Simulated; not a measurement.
Species: Pt4+. Configuration: [Kr] 4d10 4f14 5s1.5 5p6 5d6 6d0.5 (fractional occupations, a model configuration).

All-electron calculation, Dirac Kohn-Sham, LDA (Slater exchange, Perdew-Wang correlation), spin-unpolarised, spherical densities, point nucleus; open shells are shared between the two j in proportion to 2j + 1. Program: a radial shooting solver on a logarithmic mesh with Libxc functionals.

Energy parts (eV):
total: -501505.73
kinetic: 573852.96
electron-nucleus: -1257237.80
Hartree: 191258.65
exchange-correlation: -9379.53

Orbitals (lengths in bohr, moments of r in powers of bohr):
orbital  occ.  eigenvalue (eV)       <r^4>      <r>   <1/r>      <r^2>
1s1/2       2        -78310.16   4.526e-07  0.01716   93.96  0.0004064
2s1/2       2        -13795.90  0.00006627  0.07172   23.04   0.006149
2p1/2       2        -13227.63  0.00003948  0.05908   22.99   0.004359
2p3/2       4        -11500.22  0.00006038  0.06751   18.86   0.005549
3s1/2       2        -3284.303    0.002420   0.1867   8.454    0.04000
3p1/2       2        -3028.967    0.002114   0.1769   8.369    0.03650
3p3/2       4        -2649.308    0.002893   0.1924   7.291    0.04296
3d3/2       4        -2223.198    0.001926   0.1676   7.191    0.03300
3d5/2       6        -2141.308    0.002117   0.1724   6.944    0.03476
4s1/2       2        -750.5592     0.05494   0.4151   3.576     0.1948
4p1/2       2        -642.2995     0.05888   0.4180   3.466     0.1990
4p3/2       4        -551.6108     0.08015   0.4521   3.090     0.2324
4d3/2       4        -374.0687     0.09698   0.4617   2.886     0.2467
4d5/2       6        -357.1973      0.1065   0.4730   2.798     0.2587
5s1/2     1.5        -158.0900       1.423   0.9416   1.454     0.9936
4f5/2       6        -130.0006      0.2064   0.5103   2.414     0.3164
4f7/2       8        -126.5261      0.2185   0.5174   2.380     0.3253
5p1/2       2        -122.8273       1.980    1.013   1.335      1.157
5p3/2       4        -106.9192       2.770    1.102   1.203      1.368
5d3/2     2.4         -58.1676       7.595    1.380  0.9413      2.181
5d5/2     3.6         -56.2656       8.416    1.417  0.9138      2.298
6s1/2       0         -46.2032       38.51    2.167  0.5986      5.225
6p1/2       0         -37.1207       63.37    2.446  0.5273      6.674
6p3/2       0         -34.3890       82.98    2.623  0.4889      7.664
6d3/2     0.2         -22.7057       250.5    3.454  0.3736      13.33
6d5/2     0.3         -22.3600       266.3    3.509  0.3679      13.75

The highest occupied level is 6d5/2 at -22.360 eV. The configuration is held as typed, so some empty levels lie below it. The density falls to 0.001 e/bohr^3 at r = 3.83 bohr. Summed over all electrons, <r^2> = 39.04 bohr^2, which gives a Langevin (diamagnetic) susceptibility term of -30.9 x 10^-6 cm^3/mol.

Time and hardware: the calculation behind this needed 0.28 s on one thread (processor not recorded).
